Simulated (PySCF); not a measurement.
H$_{3}$Ge, charge +1, singlet, geometry from GFN2-xTB (a state made from the parent by changing its charge); PBE/aug-cc-pVDZ (PySCF).

Here is a job for PySCF.
```python
from pyscf import gto, scf, dft

mol = gto.Mole()
mol.atom = '''
    Ge    0.000000   -0.000000    0.000000
    H    -0.889712   -1.248412    0.024279
    H    -0.636131    1.394986    0.007805
    H     1.525843   -0.146574   -0.032085
'''
mol.basis = 'aug-cc-pvdz'
mol.charge = 1
mol.spin = 0
mol.verbose = 5
mol.build()

mf = dft.RKS(mol)
mf.xc = 'pbe'
mf.kernel()
mf.analyze()
```

### Question
What does PySCF print? Leave out banner, timings and long lists.

### Answer

```
PySCF version 2.14.0

[INPUT] verbose = 5
[INPUT] max_memory = 4000
[INPUT] num. atoms = 4
[INPUT] num. electrons = 34
[INPUT] charge = 1
[INPUT] spin (= nelec alpha-beta = 2S) = 0
[INPUT] symmetry False subgroup None
[INPUT] Mole.unit = angstrom
[INPUT] Symbol           X                Y                Z      unit          X                Y                Z       unit  Magmom
[...]
[INPUT] ---------------- BASIS SET ----------------
[INPUT] l, kappa, [nprim/nctr], expnt,             c_1 c_2 ...
[INPUT] H
[...]
                                1.962             0.137977
                                0.4446            0.478148
[...]
[INPUT] Ge
[...]
                                78214             0.0015868 -0.0004916 0.00019 -4.86e-05
                                17803             0.008248 -0.0026002 0.0009993 -0.0002553
                                5041.9            0.0336649 -0.010608 0.00412 -0.001056
                                1644.5            0.1101249 -0.0371602 0.0143557 -0.0036674
                                593.43            0.2735607 -0.100579 0.0400375 -0.0103053
                                231.36            0.421067 -0.2143977 0.0865794 -0.02222
                                94.762            0.2766791 -0.1782617 0.0815861 -0.0215275
                                29.274            0.029218 0.4777404 -0.293477 0.0806752
                                12.45             -0.0065903 0.6355983 -0.5367983 0.1524958
                                3.6463            0.002243 0.0722174 0.5637985 -0.1980528
                                1.5025            -0.0010382 -0.0127265 0.6947182 -0.4073954
                                0.24503           0.0002695 0.0029608 0.031573 0.6477288
[...]
                                845.72            0.0122176 -0.0047354 0.0009212
                                272.74            0.061049 -0.0242643 0.0048273
                                102.68            0.2008039 -0.08309 0.0162272
                                42.148            0.4038942 -0.1800247 0.0366354
                                18.149            0.3970027 -0.1663295 0.0307867
                                7.5934            0.1105481 0.2193717 -0.0480643
                                3.1964            7.68e-05 0.5820239 -0.1559804
                                1.2743            0.0021263 0.347772 -0.063237
                                0.28258           -0.0003744 0.0192455 0.5040819
[...]
                                21.302            0.1454421
                                7.3436            0.3713721
                                2.5651            0.4800002
                                0.8197            0.28968
[...]
nuclear repulsion = 33.7317321162906
number of shells = 24
number of NR pGTOs = 119
number of NR cGTOs = 63
basis = aug-cc-pvdz
ecp = {}

******** <class 'pyscf.dft.rks.RKS'> ********
method = RKS
initial guess = minao
damping factor = 0
level_shift factor = 0
DIIS = <class 'pyscf.scf.diis.CDIIS'>
diis_start_cycle = 1
diis_space = 8
diis_damp = 0
SCF conv_tol = 1e-09
SCF conv_tol_grad = None
SCF max_cycles = 50
direct_scf = True
direct_scf_tol = 1e-13
XC library pyscf.dft.libxc version 7.1.2
    S. Lehtola, C. Steigemann, M. J. T. Oliveira, and M. A. L. Marques,  SoftwareX 7, 1–5 (2018)
XC functionals = pbe
    J. P. Perdew, K. Burke, and M. Ernzerhof,  Phys. Rev. Lett. 77, 3865 (1996)
    J. P. Perdew, K. Burke, and M. Ernzerhof,  Phys. Rev. Lett. 78, 1396 (1997)
    J. P. Perdew, K. Burke, and M. Ernzerhof,  Phys. Rev. Lett. 77, 3865 (1996)
    J. P. Perdew, K. Burke, and M. Ernzerhof,  Phys. Rev. Lett. 78, 1396 (1997)
radial grids:
    Treutler-Ahlrichs [JCP 102, 346 (1995); DOI:10.1063/1.469408] (M4) radial grids

becke partition: Becke, JCP 88, 2547 (1988); DOI:10.1063/1.454033
pruning grids: <function nwchem_prune>
grids dens level: 3
symmetrized grids: False
atomic radii adjust function: <function treutler_atomic_radii_adjust>
small_rho_cutoff = 0
Set gradient conv threshold to 3.16228e-05
Initial guess from minao.
atom Ge rad-grids = 90, ang-grids = [ 50  50  50  50  50  50  50  50  50  50  50  50  50  50  50  50  50  50
  50  50  50  50  50  50  50  50  50  50  86  86  86  86  86  86  86  86
  86  86  86  86  86  86  86  86 350 350 350 350 350 350 350 350 350 350
 350 434 434 434 434 434 434 434 434 434 434 434 434 434 434 434 434 434
 434 434 434 434 350 350 350 350 350 350 350 350 350 350 350 350 350 350]
atom H rad-grids = 50, ang-grids = [ 50  50  50  50  50  50  50  50  50  50  50  50  50  50  50  86  86  86
  86 266 266 266 266 266 302 302 302 302 302 302 302 302 302 302 302 302
 302 266 266 266 266 266 266 266 266 266 266 266 266 266]
tot_boxes 1521, boxes in each direction [11 11  7]
Padding 0 grids
tot grids = 50064
nelec by numeric integration = 34.99115905294498
E1 = -2963.2587615569373  E2 = 851.828246331702  Ecoul = 931.5922330100301  Exc = -79.76398667832814
init E= -2077.69878310895
cond(S) = 6526.4798788294565
[...]
  mo_energy =
[-3.97005013e+02 -4.91099325e+01 -4.37225881e+01 -4.37225881e+01
 -4.37224798e+01 -5.93679817e+00 -4.15374173e+00 -4.15374172e+00
 -4.15063899e+00 -1.06256734e+00 -1.06256722e+00 -1.05777916e+00
 -1.05665873e+00 -1.05665856e+00 -5.15403927e-01 -3.45644363e-01
 -3.45644277e-01 -1.48582397e-01 -5.14007040e-02 -1.50824031e-05
 -1.47806033e-05  7.84542043e-03  2.18997326e-02  2.19003122e-02
  3.31328185e-02  8.21693246e-02  8.58977332e-02  8.58983631e-02
  8.76482285e-02  8.76482800e-02  1.84263156e-01  2.26935177e-01
  2.26935301e-01  2.51772550e-01  2.51773084e-01  2.61294252e-01
  3.04563679e-01  3.10594137e-01  3.10594256e-01  3.21009340e-01
  3.56075609e-01  3.93252065e-01  3.93253045e-01  4.87778552e-01
  5.30907409e-01  5.30907432e-01  5.50002920e-01  5.50004179e-01
  7.32670965e-01  7.43370343e-01  7.43370480e-01  8.77066077e-01
  9.37853575e-01  9.37854218e-01  1.46534635e+00  1.51882736e+00
  1.59705106e+00  1.59705225e+00  1.64845342e+00  1.66421996e+00
[...]
converged SCF energy = -2078.0938893319
Total Energy =                       -2078.093889331904847
[...]
0 Ge 3dxy       -0.00000   0.00004  -0.00002  -0.00000   0.00018
0 Ge 3dyz        0.00000   0.00171  -0.00138  -0.00003  -0.00001
0 Ge 3dz^2       0.00000  -0.00006  -0.00005  -0.00354  -0.00000
0 Ge 3dxz        0.00000   0.00138   0.00171  -0.00013   0.00002
0 Ge 3dx2-y2    -0.00000   0.00002   0.00004  -0.00000  -0.00096
0 Ge 4dxy       -0.00000   0.00417  -0.00221  -0.00002   0.03293
0 Ge 4dyz        0.00000   0.16828  -0.13577  -0.00094  -0.00145
0 Ge 4dz^2       0.00000  -0.00625  -0.00526  -0.12982  -0.00006
0 Ge 4dxz        0.00000   0.13563   0.16821  -0.00482   0.00367
0 Ge 4dx2-y2    -0.00000   0.00220   0.00417  -0.00005  -0.17757
0 Ge 5dxy        0.00000  -0.00271   0.00143  -0.00001  -0.03344
0 Ge 5dyz       -0.00000  -0.10925   0.08815  -0.00037   0.00147
0 Ge 5dz^2      -0.00000   0.00406   0.00342  -0.05131   0.00006
0 Ge 5dxz       -0.00000  -0.08806  -0.10921  -0.00190  -0.00372
0 Ge 5dx2-y2     0.00000  -0.00143  -0.00271  -0.00002   0.18036
1 H 1s           0.00000   0.00000   0.00000   0.00812  -0.00235
1 H 2s          -0.00000  -0.00000  -0.00000  -0.04831   0.01690
1 H 3s           0.00000   0.00000   0.00000   0.05560  -0.02523
1 H 2px          0.00631   0.00930  -0.00055  -0.23241  -0.21145
1 H 2py          0.00123   0.00181  -0.00011  -0.32611   0.27357
1 H 2pz          0.29443   0.43390  -0.02582   0.00634   0.00339
1 H 3px         -0.01047  -0.01408   0.00084   0.23141   0.37312
1 H 3py         -0.00204  -0.00274   0.00016   0.32471  -0.39417
1 H 3pz         -0.48861  -0.65693   0.03909  -0.00631  -0.00635
2 H 1s          -0.00000  -0.00000  -0.00000   0.00812  -0.00242
2 H 2s           0.00000  -0.00000   0.00000  -0.04831   0.01737
2 H 3s          -0.00000  -0.00000  -0.00000   0.05560  -0.02594
2 H 2px          0.00631  -0.00417   0.00833  -0.16617  -0.25564
2 H 2py          0.00123  -0.00081   0.00162   0.36440  -0.22963
2 H 2pz          0.29443  -0.19459   0.38869   0.00204   0.00644
2 H 3px         -0.01047   0.00631  -0.01261   0.16546   0.43553
2 H 3py         -0.00204   0.00123  -0.00246  -0.36283   0.31658
2 H 3pz         -0.48860   0.29462  -0.58847  -0.00203  -0.01066
3 H 1s           0.00000   0.00000  -0.00000   0.00812   0.00477
3 H 2s          -0.00000  -0.00000   0.00000  -0.04831  -0.03427
3 H 3s          -0.00000   0.00000  -0.00000   0.05560   0.05117
3 H 2px          0.00631  -0.00513  -0.00778   0.39858   0.20215
3 H 2py          0.00123  -0.00100  -0.00151  -0.03829  -0.01634
3 H 2pz          0.29443  -0.23932  -0.36286  -0.00838  -0.00426
3 H 3px         -0.01047   0.00776   0.01177  -0.39687  -0.21107
3 H 3py         -0.00204   0.00151   0.00229   0.03812   0.01532
3 H 3pz         -0.48860   0.36233   0.54938   0.00835   0.00446
               #61       #62       #63
0 Ge 1s         -0.00000  -0.00000  -0.00000
0 Ge 2s          0.00000   0.00000   0.00000
0 Ge 3s         -0.00000  -0.00000  -0.00000
0 Ge 4s          0.00000  -0.00000  -0.00000
0 Ge 5s         -0.00000  -0.00000   0.00000
0 Ge 6s          0.00000   0.00000   0.00000
0 Ge 2px        -0.00001   0.00004  -0.00031
0 Ge 2py        -0.00012  -0.00031  -0.00004
0 Ge 2pz         0.00000   0.00000   0.00001
0 Ge 3px        -0.00002   0.00003  -0.00024
0 Ge 3py        -0.00015  -0.00024  -0.00003
0 Ge 3pz         0.00000   0.00000   0.00001
0 Ge 4px        -0.00110   0.00308  -0.02246
0 Ge 4py        -0.01057  -0.02247  -0.00308
0 Ge 4pz         0.00007   0.00003   0.00049
0 Ge 5px         0.01445  -0.01187   0.08665
0 Ge 5py         0.13886   0.08667   0.01187
0 Ge 5pz        -0.00089  -0.00011  -0.00191
0 Ge 6px        -0.00096  -0.00095   0.00690
0 Ge 6py        -0.00919   0.00690   0.00095
0 Ge 6pz         0.00006  -0.00001  -0.00015
0 Ge 3dxy       -0.00096   0.00440   0.00198
0 Ge 3dyz        0.00002  -0.00009  -0.00006
0 Ge 3dz^2      -0.00000   0.00000  -0.00000
0 Ge 3dxz        0.00001  -0.00006   0.00009
0 Ge 3dx2-y2    -0.00018   0.00198  -0.00440
0 Ge 4dxy       -0.17757   0.30243   0.13623
0 Ge 4dyz        0.00367  -0.00591  -0.00418
0 Ge 4dz^2      -0.00004   0.00010  -0.00009
0 Ge 4dxz        0.00145  -0.00418   0.00591
0 Ge 4dx2-y2    -0.03293   0.13623  -0.30243
0 Ge 5dxy        0.18036   0.10719   0.04829
0 Ge 5dyz       -0.00373  -0.00210  -0.00148
0 Ge 5dz^2       0.00004   0.00004  -0.00003
0 Ge 5dxz       -0.00147  -0.00148   0.00209
0 Ge 5dx2-y2     0.03344   0.04829  -0.10719
1 H 1s           0.00415  -0.00809  -0.00762
1 H 2s          -0.02982   0.02004   0.01888
1 H 3s           0.04452   0.05118   0.04821
1 H 2px         -0.25511  -0.13456  -0.30514
1 H 2py         -0.03481  -0.37725  -0.22807
1 H 2pz          0.00561   0.00446   0.00749
1 H 3px          0.35258   0.07878   0.31428
1 H 3py         -0.02530   0.36412   0.17173
1 H 3pz         -0.00745  -0.00321  -0.00745
2 H 1s          -0.00411   0.01064  -0.00320
2 H 2s           0.02954  -0.02637   0.00792
2 H 3s          -0.04411  -0.06734   0.02022
2 H 2px          0.24799   0.16859  -0.20216
2 H 2py         -0.07905  -0.48029   0.07513
2 H 2pz         -0.00498  -0.00161   0.00402
2 H 3px         -0.35802  -0.13064   0.24314
2 H 3py          0.03718   0.43530  -0.03773
2 H 3pz          0.00752   0.00098  -0.00505
3 H 1s          -0.00004  -0.00255   0.01081
3 H 2s           0.00028   0.00633  -0.02680
3 H 3s          -0.00041   0.01615  -0.06843
3 H 2px          0.03470   0.10620  -0.51618
3 H 2py          0.37886  -0.16619   0.01276
3 H 2pz         -0.00233  -0.00158   0.01101
3 H 3px         -0.05676  -0.08755   0.46007
3 H 3py         -0.60959   0.21831   0.00536
3 H 3pz          0.00376   0.00096  -0.00988
 ** Mulliken pop on meta-lowdin orthogonal AOs  **
 ** Mulliken pop  **
 ** Mulliken atomic charges  **
charge of    0Ge =      0.78497
charge of    1H =      0.07168
charge of    2H =      0.07168
charge of    3H =      0.07168

WARN: System has nonzero charge 1; the dipole moment is origin-dependent.
Location of origin: [0. 0. 0.]

Dipole moment(X, Y, Z, Debye):  0.00000,  0.00000,  0.00000
```
